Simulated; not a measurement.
The numbers below are computed, except where a source is named.
Mc I, configuration [Rn] 5f14 6d9 7s2 7p3 6f1 (a chosen configuration; the ground configuration is not known). Level of theory: scalar-relativistic Kohn-Sham, AM05, spin-polarised, spherical densities, finite nucleus; open shells are filled with parallel spins first (spin-orbit coupling, left out, can overturn this in heavy ions); Fermi nuclear charge, rms radius 6.1 fm (estimated from 0.836 A^(1/3) + 0.57 fm) (a radial shooting solver on a logarithmic mesh with Libxc functionals).

Normalised radial functions P(r) = r R(r), r in bohr:

r	6p down	6f up
0.001918	0.0194	0.0000
0.002306	0.0253	0.0000
0.002772	0.0330	0.0000
0.003332	0.0428	0.0000
0.004005	0.0551	0.0000
0.004814	0.0706	0.0000
0.005833	0.0905	0.0000
0.007011	0.1135	0.0000
0.008428	0.1402	0.0000
0.01013	0.1698	0.0000
0.01218	0.2007	0.0000
0.01464	0.2295	0.0000
0.01759	0.2513	0.0000
0.02115	0.2588	0.0000
0.02542	0.2433	0.0001
0.0308	0.1932	0.0001
0.03702	0.1069	0.0003
0.0445	-0.0144	0.0004
0.05349	-0.1545	0.0007
0.0643	-0.2805	0.0011
0.07729	-0.3457	0.0016
0.0929	-0.3040	0.0023
0.1117	-0.1357	0.0030
0.1342	0.1236	0.0036
0.1626	0.3807	0.0038
0.1955	0.4720	0.0033
0.235	0.3146	0.0020
0.2825	-0.0607	-0.0001
0.3395	-0.4724	-0.0026
0.4081	-0.6689	-0.0047
0.4906	-0.4862	-0.0058
0.5897	0.0278	-0.0052
0.7088	0.6363	-0.0030
0.8588	1.0799	0.0006
1.032	1.1752	0.0047
1.241	0.9878	0.0088
1.492	0.6692	0.0128
1.793	0.3691	0.0167
2.155	0.1646	0.0209
2.59	0.0582	0.0258
3.114	0.0159	0.0318
3.743	0.0032	0.0392
4.535	0.0004	0.0494
5.451	0.0000	0.0630
6.552	0.0000	0.0830
7.876	0.0000	0.1147
9.467	0.0000	0.1664
11.38	0.0000	0.2235
13.68	0.0000	0.2733
16.44	0.0000	0.2997
19.76	0.0000	0.2470
23.95	0.0000	0.1464
28.78	0.0000	0.0684
34.6	0.0000	0.0250
41.59	0.0000	0.0070
49.99	0.0000	0.0015

6p down: eigenvalue -95.701 eV, 4 radial nodes at r = 0.0436, 0.123, 0.275, 0.585 bohr, <r> = 1.07 bohr, 90 % of the charge inside 1.52 bohr. 6f up: eigenvalue -0.467 eV, 2 radial nodes at r = 0.280, 0.836 bohr, <r> = 16.6 bohr, 90 % of the charge inside 22.7 bohr.

Timing: the run behind this took 0.62 s on one thread (processor not recorded).
